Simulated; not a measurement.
Question: The mean radii <r> (bohr) of the occupied orbitals of an atom or ion are listed with their occupations. Method: scalar-relativistic Kohn-Sham, PBE, spin-unpolarised, spherical densities, point nucleus; computed with a radial shooting solver on a logarithmic mesh with Libxc functionals.

| orbital | occ. | <r> |
|---|---|---|
| 1s | 2 | 0.01296 |
| 2s | 2 | 0.05344 |
| 2p | 4 | 0.04991 |

Name the element and its charge.

Answer: Z = 95, americium, charge +87: Am87+ in [He] 2s2 2p4. The 1s radius gives Z: for a bare nucleus <r> = (2 gamma + 1)/(2Z) with gamma = sqrt(1 - (Z/c)^2), 0.01285 bohr for Z = 95, and screening makes it slightly larger (0.01296 here). The occupations add up to 8, and the charge is Z minus that.

Timing: the calculation behind this took 0.07 s (wall time) on one thread (processor not recorded).
